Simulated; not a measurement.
C2H5AlBCl, SMILES `C[B]1[CH2][Al]1[Cl]`. Charge 0, multiplicity 1.

| atom | x (Å) | y (Å) | z (Å) |
| --- | --- | --- | --- |
| C1 | -1.228 | 1.209 | 0.391 |
| B2 | -0.156 | 0.188 | -0.082 |
| C3 | 0.667 | -0.842 | 0.552 |
| Al4 | 0.906 | -0.582 | -1.563 |
| Cl5 | 2.283 | -1.804 | -2.573 |
| H6 | -1.408 | 1.123 | 1.468 |
| H7 | -0.920 | 2.238 | 0.185 |
| H8 | -2.181 | 1.058 | -0.121 |
| H9 | 1.418 | -1.531 | 0.121 |
| H10 | 0.621 | -1.059 | 1.622 |

Q: List the harmonic frequencies (cm⁻¹, unscaled) at PBE0-D4/def2-TZVP. (Estimate.)

A: Computed: 80, 115, 125, 179, 213, 325, 404, 468, 624, 768, 827, 857, 897, 1007, 1304, 1410, 1448, 1459, 1547, 2973, 3036, 3098, 3109, 3116.

Q: Is this a minimum?

A: Yes, all 24 modes are real.

Q: Give the ideal-gas thermochemistry at 298.15 K and 1 bar (rigid rotor, harmonic oscillator; point group Cs, symmetry number 1).

A: Zero-point energy 175.8 kJ/mol; H(298) − E = 198.1 kJ/mol; entropy 359.2 J/(mol·K), of which translation 166.6, rotation 114.0, vibration 78.6; G(298) − E = 91.0 kJ/mol. Modes under 100 cm⁻¹ are hindered rotations or soft bends, so the harmonic entropy is rough.

Q: Rotational constants (cm⁻¹)?

A: 0.4172, 0.04237, 0.03874.

Wall times of runs on this molecule (10 atoms): PBE0-D4/def2-TZVP relaxation, 39 s; PBE0-D4/def2-TZVP vibrational analysis, 2.7 min. They ran on 4 threads (processor not recorded). The program was a development build.
